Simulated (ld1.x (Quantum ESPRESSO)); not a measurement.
**Pseudopotential generation for Bk: PAW, PBE, scalar-relativistic.**

ld1.x (Quantum ESPRESSO) 7.5 input, shortened:

```
&input
   title='Bk', zed=97., rel=1, dft='PBE', iswitch=3,
   config='[Rn] 5f9 6d0.5 7s1.5 7p0'
 /
 &inputp
   pseudotype=3, lpaw=.true., tm=.true., lloc=-2, rcloc=1.45,
   nlcc=.true., new_core_ps=.true., rcore=1.00,
   which_augfun='PSQ', rmatch_augfun=0.80
 /
8
6S  1  0   2.00   0.00  1.75  2.10  0.0
7S  2  0   1.50   0.00  1.75  2.10  0.0
6P  2  1   6.00   0.00  2.30  2.50  0.0
7P  3  1   0.00   0.00  2.30  2.50  0.0
6D  3  2   0.50   0.00  2.45  3.20  0.0
6D  3  2   0.00   1.45  2.45  3.20  0.0
5F  4  3   9.00   0.00  0.80  0.95  0.0
5F  4  3   0.00   2.35  0.80  0.95  0.0
 &test
   configts(1)='5f9 6s2 6p6 6d0.5 7s1.5 7p0'
 /
```

(1) Is the overlap operator S = 1 + Σ q|β⟩⟨β| positive definite (Bessel basis up to 400 Ry)?

Results:

(1) No: its lowest eigenvalue is -0.902, in the s channel, so the generalised eigenproblem breaks down once the basis is large enough.

Its largest configuration-test error is +1.7 meV (5f9 6s2 6p6 6d0 7s2 7p0). Test run stopped at test 2 of 7 (negative rho).

The ghost test of this file was not conclusive. Its overlap operator is not positive definite in a basis up to 400 Ry (lowest eigenvalue s -0.90, d -0.29), so the file is unfit for use: the generalised eigenproblem breaks down once the basis is large enough, and its test numbers describe a broken file.

Time and hardware: the calculation behind this needed 3.3 s of wall time on one thread (processor not recorded).
